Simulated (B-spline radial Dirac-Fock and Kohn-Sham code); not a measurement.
**Diagram lines of Cm³⁺**

System: curium as Cm³⁺, configuration [Rn] 5f6 7s1 (an excited configuration).

Model: Dirac-Fock (average of configuration) total-energy differences with a finite nucleus, the Breit interaction including its frequency dependence, and self-energy and vacuum-polarisation corrections. Program: a radial finite-basis atomic code. A line energy is the difference of two single-hole energies; the list is a selection of electric-dipole transitions between resolved j subshells. No correlation.

| line | energy (eV) | wavelength (Å) |
| --- | --- | --- |
| K-P3 | 128216.0 | 0.096699 |
| K-P2 | 128202.5 | 0.096710 |
| K-O3 | 127987.6 | 0.096872 |
| K-O2 | 127915.0 | 0.096927 |
| Kβ2' | 127015.4 | 0.097614 |
| Kβ2'' | 126719.9 | 0.097841 |
| Kβ1 | 123381.9 | 0.10049 |
| Kβ3 | 122282.0 | 0.10139 |
| Kα1 | 109259.3 | 0.11348 |
| Kα2 | 104577.1 | 0.11856 |
| L1-P3 | 24518.8 | 0.50567 |
| L1-P2 | 24505.3 | 0.50595 |
| Lγ4 | 24290.4 | 0.51043 |
| L1-O2 | 24217.8 | 0.51196 |
| L2-Q1 | 23667.7 | 0.52385 |
| Lγ6 | 23523.8 | 0.52706 |
| Lγ3 | 23318.2 | 0.53171 |
| L2-O1 | 23262.7 | 0.53297 |
| Lγ2 | 23022.7 | 0.53853 |
| Lγ1 | 22727.5 | 0.54552 |
| Lγ5 | 21960.2 | 0.56459 |
| Lβ3 | 19684.7 | 0.62985 |
| Lβ1 | 19424.7 | 0.63828 |
| L3-Q1 | 18985.4 | 0.65305 |
| Lβ5 | 18852.5 | 0.65765 |
| L3-O4 | 18841.5 | 0.65804 |
| Lβ4 | 18584.8 | 0.66713 |
| Lβ7 | 18580.4 | 0.66728 |
| Lβ2 | 18098.8 | 0.68504 |
| Lβ15 | 18045.2 | 0.68707 |

Values without a named source are computed, but for edge energies of neutral atoms, which are taken from tables.
